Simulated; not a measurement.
These are the eigenvalues of the occupied orbitals of an atom or ion with whole-number occupations (eV). Method: Dirac Kohn-Sham, PBEsol, spin-unpolarised, spherical densities, finite nucleus; Fermi nuclear charge, rms radius of each element as measured or else 0.836 A^(1/3) + 0.57 fm; computed with a radial shooting solver on a logarithmic mesh with Libxc functionals.

1s1/2: -210930.4
2s1/2: -43650.71
2p1/2: -42726.96
2p3/2: -29415.74
3s1/2: -11811.15
3p1/2: -11319.49
3p3/2: -8080.762
3d3/2: -7271.655
3d5/2: -6745.270
4s1/2: -3450.713
4p1/2: -3200.681
4p3/2: -2266.780
4d3/2: -1869.963
4d5/2: -1725.517
4f5/2: -1206.163
4f7/2: -1163.159
5s1/2: -943.4075
5p1/2: -828.0304
5p3/2: -553.1606
5d3/2: -383.1314
5d5/2: -345.2954
6s1/2: -202.4326
6p1/2: -158.2875
5f5/2: -142.2752
5f7/2: -133.7364
6p3/2: -95.3161
6d3/2: -42.4476
6d5/2: -36.6491
7p1/2: -21.2012
7p3/2: -12.4806
6f5/2: -0.5059
6f7/2: -0.4817

Which element is it, and in what charge state? The configuration may be excited. Open shells, if any, are shared by 2j + 1.

Answer. Z = 116, livermorium, charge 0: Lv in [Rn] 5f14 6d10 7p4 6f2. The list shows which subshells hold electrons but not how many an open one holds; the 1s level, -7751.5 hartree, gives Z - s = 124.5 by -(Z - s)^2/2, which with screening and relativity narrows Z to a few neighbours, and the depths of the outer levels then fix element, charge and occupations together.

Time and hardware: the run behind this took 0.37 s of wall time on one thread of Arm Neoverse N1. The host was shared, so the time is rough.
